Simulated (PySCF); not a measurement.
Isomers of C3H8O2Si2, mass 132.006 u with the commonest isotopes. Theory: B3LYP/def2-SVPD in PySCF (dipole) on a GFN2-xTB geometry, gas phase. One conformer each, none proved a minimum here; rigid rotors.

Task: Order these by rotational constant B, smallest first.
A. `[O:1]=[CH:2]/[CH:3]=[CH:4]\[O:5][SiH2:6][SiH3:7]` with O1–C2–C3–C4 -7°, C3–C4–O5–Si6 -11°, C4–O5–Si6–Si7 91°
B. `[O:1]=[C:2](/[CH:3]=[CH:4]/[SiH3:5])[O:6][SiH3:7]` with O1–C2–C3–C4 0°, O1–C2–O6–Si7 0°
C. `[SiH3:1][CH2:2][SiH:3]1[O:4][CH:5]=[CH:6][O:7]1` with Si1–C2–Si3–O4 -53°
D. `[O:1]=[C:2](/[CH:3]=[CH:4]\[SiH3:5])[O:6][SiH3:7]` with O1–C2–C3–C4 0°, O1–C2–O6–Si7 0°
E. `[CH:1]#[C:2][Si@:3]([CH3:4])([OH:5])[O:6][SiH3:7]` with C2–Si3–O5–H -71°, C2–Si3–O6–Si7 -58°

Result: B (597.4 MHz), D (927.0 MHz), E (1242 MHz), C (1271 MHz), A (1351 MHz).

Task: Order these by rotational constant C, largest first.
A. `[SiH3:1][CH2:2][SiH:3]1[O:4][CH:5]=[CH:6][O:7]1` with Si1–C2–Si3–O4 -53°
B. `[O:1]=[C:2](/[CH:3]=[CH:4]/[SiH3:5])[O:6][SiH3:7]` with O1–C2–C3–C4 0°, O1–C2–O6–Si7 0°
C. `[CH3:1][O:2][C:3]1=[CH:4][SiH2:5][O:6][SiH2:7]1` with C1–O2–C3–C4 0°
D. `[O:1]=[C:2](/[CH:3]=[CH:4]\[SiH3:5])[O:6][SiH3:7]` with O1–C2–C3–C4 0°, O1–C2–O6–Si7 0°
E. `[CH:1]#[C:2][Si@:3]([CH3:4])([OH:5])[O:6][SiH3:7]` with C2–Si3–O5–H -71°, C2–Si3–O6–Si7 -58°
F. `[O:1]=[CH:2]/[CH:3]=[CH:4]\[O:5][SiH2:6][SiH3:7]` with O1–C2–C3–C4 -7°, C3–C4–O5–Si6 -11°, C4–O5–Si6–Si7 91°

Result: A (1185 MHz), F (1069 MHz), E (1005 MHz), C (979.2 MHz), D (793.8 MHz), B (563.1 MHz).

Task: Order these by dipole moment, largest first.
A. `[O:1]=[C:2](/[CH:3]=[CH:4]\[SiH3:5])[O:6][SiH3:7]` with O1–C2–C3–C4 0°, O1–C2–O6–Si7 0°
B. `[CH:1]#[C:2][Si@:3]([CH3:4])([OH:5])[O:6][SiH3:7]` with C2–Si3–O5–H -71°, C2–Si3–O6–Si7 -58°
C. `[O:1]=[C:2](/[CH:3]=[CH:4]/[SiH3:5])[O:6][SiH3:7]` with O1–C2–C3–C4 0°, O1–C2–O6–Si7 0°
D. `[SiH3:1][CH2:2][SiH:3]1[O:4][CH:5]=[CH:6][O:7]1` with Si1–C2–Si3–O4 -53°
E. `[O:1]=[CH:2]/[CH:3]=[CH:4]\[O:5][SiH2:6][SiH3:7]` with O1–C2–C3–C4 -7°, C3–C4–O5–Si6 -11°, C4–O5–Si6–Si7 91°
F. `[CH3:1][O:2][C:3]1=[CH:4][SiH2:5][O:6][SiH2:7]1` with C1–O2–C3–C4 0°

Result: E (2.73 D), F (2.48 D), A (2.14 D), C (1.54 D), B (0.92 D), D (0.72 D).

| SMILES | point group | Ia (u·Å²) | Ib (u·Å²) | Ic (u·Å²) | κ | μa (D) | μb (D) | μc (D) |
| --- | --- | --- | --- | --- | --- | --- | --- | --- |
| C#C[Si@](C)(O)O[SiH3] | C1 | 244.93 | 406.87 | 502.79 | -0.55 | 0.37 | 0.84 | 0.04 |
| O=C/C=C\O[SiH2][SiH3] | C1 | 180.21 | 374.02 | 472.67 | -0.67 | 2.65 | 0.27 | 0.61 |
| O=C(/C=C/[SiH3])O[SiH3] | Cs | 63.23 | 845.93 | 897.46 | -0.99 | 0.49 | 1.46 | 0.00 |
| O=C(/C=C\[SiH3])O[SiH3] | Cs | 103.70 | 545.19 | 636.69 | -0.93 | 1.51 | 1.52 | 0.00 |
| COC1=C[SiH2]O[SiH2]1 | Cs | 155.17 | 376.28 | 516.11 | -0.68 | 2.07 | 1.36 | 0.00 |
| [SiH3]C[SiH]1OC=CO1 | – | 160.97 | 397.52 | 426.53 | -0.91 | 0.60 | 0.41 | 0.01 |

Time and hardware: 6 timed runs behind this (TDDFT B3LYP/def2-SVPD; inputs of 15 atoms) took 34 to 87 s of wall time each (median 73 s), on one thread of Arm Neoverse N1 or Arm Neoverse V1. The hosts were shared with other jobs.
